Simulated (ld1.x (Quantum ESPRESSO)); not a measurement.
# How hard is this N (Z = 7) PAW potential?

ld1.x (Quantum ESPRESSO) 7.5 input, shortened:

```
&input
   title='N', zed=7., rel=0, dft='PZ', iswitch=3,
   config='[He] 2s2 2p2.75 3d-2'
 /
 &inputp
   pseudotype=3, lpaw=.true., tm=.true., lloc=2,
   nlcc=.true., new_core_ps=.true., rcore=0.45,
   which_augfun='PSQ', rmatch_augfun=0.70
 /
5
2S  1  0   2.00   0.00  0.80  0.85  0.0
2S  1  0   0.00  -1.20  0.80  0.85  0.0
2P  2  1   2.75   0.00  2.15  2.70  0.0
2P  2  1   0.00   0.50  2.15  2.70  0.0
3D  3  2  -2.00   0.15  2.20  2.20  0.0
 &test
   configts(1)='2s2 2p2.75'
 /
```

The pseudo-atom Hamiltonian at the reference potential is diagonalised in spherical Bessel functions j_l(qr) that vanish at 20 bohr, with q² up to the cutoff. All-electron valence levels (Ry): 2s -1.5835, 2p -0.7570.

Question: How do the lowest levels (Ry) of each channel move with the cutoff, and are there ghosts?

Answer:

| cutoff (Ry) | s #1 | p #1 | d #1 | f #1 | f #2 | Σ f·Δε (mRy) |
| --- | --- | --- | --- | --- | --- | --- |
| 8 | -1.5066 | -0.7550 | 0.0352 | 0.0819 | 0.2146 | 159.4 |
| 10 | -1.5076 | -0.7566 | 0.0352 | 0.0819 | 0.2146 | 153.1 |
| 15 | -1.5128 | -0.7569 | 0.0352 | 0.0819 | 0.2146 | 141.9 |
| 21 | -1.5361 | -0.7570 | 0.0352 | 0.0819 | 0.2146 | 95.0 |
| 25 | -1.5469 | -0.7570 | 0.0352 | 0.0819 | 0.2146 | 73.4 |
| 30 | -1.5611 | -0.7570 | 0.0352 | 0.0819 | 0.2146 | 45.0 |
| 40 | -1.5779 | -0.7570 | 0.0352 | 0.0819 | 0.2146 | 11.4 |
| 50 | -1.5824 | -0.7570 | 0.0352 | 0.0819 | 0.2146 | 2.4 |
| 55 | -1.5830 | -0.7570 | 0.0352 | 0.0819 | 0.2146 | 1.2 |
| 60 | -1.5832 | -0.7570 | 0.0352 | 0.0819 | 0.2146 | 0.7 |
| 80 | -1.5833 | -0.7570 | 0.0352 | 0.0819 | 0.2146 | 0.5 |
| 400 | -1.5836 | -0.7570 | 0.0352 | 0.0819 | 0.2146 | 0.0 |

Result: no extra level below or beside the all-electron valence levels (s, p, d, f tested); 10 mRy is reached at 45 Ry and 1 mRy at 60 Ry.

2 of 9 tests not solved or not reliable.

The calculation behind this took 1.3 s of wall time on one thread (processor not recorded).
